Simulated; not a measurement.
`CC#[C][GeH2][OH]` + `SS` → `[OH][GeH2][S]S` + `C#CC`  (ligand exchange at a Ge–C bond)

Computed with an electronic-structure code on PBE0-D4/def2-TZVP structures; ΔE is electronic, products minus reactants. CCSD(T)/CBS is the MP2 limit (def2-TZVPP, def2-QZVPP) plus CCSD(T) − MP2 in def2-TZVPP, frozen cores. This one scheme is used for every species. Functionals use def2-TZVPP. For Ge outer-core shells are correlated without core-valence functions, which leaves a few kJ/mol of doubt a bond. Scalar relativity is left out up to krypton. Each species was taken in one conformer, which may not be the lowest.

`CC#[C][GeH2][OH]`:

```xyz
11

C     2.466    0.408   -0.177
C     1.041    0.260    0.036
C    -0.149    0.142    0.212
Ge   -2.011   -0.065    0.486
O    -2.732   -0.853   -0.938
H     2.943    0.852    0.700
H     2.934   -0.562   -0.362
H     2.666    1.053   -1.036
H    -2.717    1.289    0.582
H    -2.237   -0.929    1.739
H    -2.205   -1.595   -1.242
```

`SS`:

Z-matrix (Å, degrees):
```
S
S 1 2.046
H 1 1.347 2 98.6
H 2 1.347 1 98.6 3 -90.5
```

`[OH][GeH2][S]S`:

```xyz
8

O    -1.035   -1.225    0.321
Ge    0.669   -0.851   -0.005
S     0.807    0.979   -1.279
S    -0.198    2.247    0.000
H    -1.416   -0.594    0.938
H     1.216   -2.036   -0.808
H     1.396   -0.572    1.320
H    -1.439    2.052   -0.485
```

`C#CC`:

```xyz
7

C    -1.577   -0.220   -0.595
C    -0.464   -0.065   -0.175
C     0.881    0.123    0.332
H    -2.564   -0.358   -0.967
H     1.164    1.178    0.304
H     0.958   -0.220    1.366
H     1.604   -0.437   -0.265
```

(1) Is it downhill or uphill in electronic energy at CCSD(T)/CBS, and by how much? (Estimate.)

(2) What do these levels give: PBE0-D4, r2SCAN, PBE0, HF/def2-TZVPP, MP2/def2-TZVPP, SCS-MP2/def2-QZVPP? (Best estimate.)

Largest T1 diagnostic among the species: 0.012.

## Answers

(1) The calculation gave: Downhill: ΔE = -33.4 kJ/mol.

(2) The program gave: PBE0-D4 -36.5, r2SCAN -35.7, PBE0 -33.2, HF/def2-TZVPP -22.1, MP2/def2-TZVPP -28.9, SCS-MP2/def2-QZVPP -28.7 kJ/mol.

In def2-TZVPP, CCSD(T) changes the Hartree–Fock value by −4.9 kJ/mol (the triples alone add −2.0 kJ/mol) and MP2 changes it by −6.8 kJ/mol. The D4 term adds −6.4 kJ/mol with B3LYP and −3.3 kJ/mol with PBE0; it sums over pairs of atoms, weighted by their polarisabilities, and B3LYP, whose exchange is more repulsive, gets the larger term.

B3LYP here is the variant with VWN-RPA as its local correlation; programs differ in this.

Wall-clock times of runs on species here (4 to 11 atoms): PBE0-D4/def2-TZVPP single point (4 runs), 0.65 to 2.7 s each on 2 to 4 threads; PBE0-D4/def2-TZVP relaxation (4 runs), 4.2 to 30 s each on 2 to 4 threads; MP2/def2-QZVPP single point (2 runs), 13 to 23 s each on 4 threads; CCSD(T)/def2-QZVPP single point, 21 s on 2 threads; PBE0-D4/def2-TZVP vibrational analysis (3 runs), 11 to 78 s each on 2 to 4 threads; CCSD(T)/def2-TZVPP single point (4 runs), 2.1 s to 3.5 min each on 2 to 4 threads. They ran on Arm Neoverse V1 or Arm Neoverse V2 (where recorded). Some hosts were shared with other jobs. The program was a development build.
